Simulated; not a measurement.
The numbers below are computed, except where a source is named.
Problem. Th+, 89 electrons, occupied as [Rn] 6d1 7s2. Code: a radial shooting solver on a logarithmic mesh with Libxc functionals. Model: scalar-relativistic Kohn-Sham, r2SCAN, spin-polarised, spherical densities, finite nucleus; open shells are filled with parallel spins first (spin-orbit coupling, left out, can overturn this in heavy ions); meta-GGA in the generalised Kohn-Sham scheme; Fermi nuclear charge, rms radius 5.7848 fm. Some entries of the table are withheld. Estimate them.

| orbital | occ. | eigenvalue (hartree) | <r> (bohr) |
|---|---|---|---|
| 1s down | 1 | -4044.053 | 0.01410 |
| 1s up | 1 | -4044.052 | 0.01410 |
| 2s up | 1 | -751.4788 | 0.05922 |
| 2s down | 1 | -751.4779 | 0.05922 |
| 2p up | 3 | -629.2111 | 0.05487 |
| 2p down | 3 | -629.2104 | 0.05487 |
| 3s up | 1 | -189.0921 | 0.1526 |
| 3s down | 1 | -189.0920 | 0.1526 |
| 3p up | 3 | -154.8220 | 0.1564 |
| 3p down | 3 | -154.8218 | 0.1564 |
| 3d up | 5 | -123.9226 | 0.1423 |
| 3d down | 5 | -123.9220 | 0.1423 |
| 4s up | 1 | -48.06772 | 0.3317 |
| 4s down | 1 | -48.06716 | 0.3317 |
| 4p up | 3 | -36.81947 | 0.3561 |
| 4p down | 3 | -36.81904 | 0.3561 |
| 4d up | 5 | -25.06662 | 0.3705 |
| 4d down | 5 | -25.06602 | 0.3705 |
| 4f up | 7 | -12.50478 | 0.3704 |
| 4f down | 7 | -12.50405 | 0.3704 |
| 5s up | 1 | -10.84487 | 0.6992 |
| 5s down | 1 | -10.84229 | 0.6993 |
| 5p up | 3 | -7.42246 | 0.7854 |
| 5p down | 3 | -7.42017 | 0.7855 |
| 5d up | 5 | -3.68427 | 0.9288 |
| 5d down | 5 | -3.68259 | 0.9289 |
| 6s up | 1 | -2.00176 | (1) |
| 6s down | 1 | -1.99592 | (2) |
| 6p up | 3 | -1.16098 | 1.873 |
| 6p down | 3 | -1.14297 | 1.858 |
| 7s up | 1 | (3) | (4) |
| 7s down | 1 | (5) | (6) |
| 6d up | 1 | -0.35961 | 2.837 |
| 6d down | 0 | -0.32958 | 2.883 |

Solution. 
(1) 6s up <r> (bohr): 1.544
(2) 6s down <r> (bohr): 1.536
(3) 7s up eigenvalue (hartree): -0.38059
(4) 7s up <r> (bohr): 3.698
(5) 7s down eigenvalue (hartree): -0.36202
(6) 7s down <r> (bohr): 3.809

Cost: the run behind this took 0.3 s of wall time on one thread (processor not recorded).
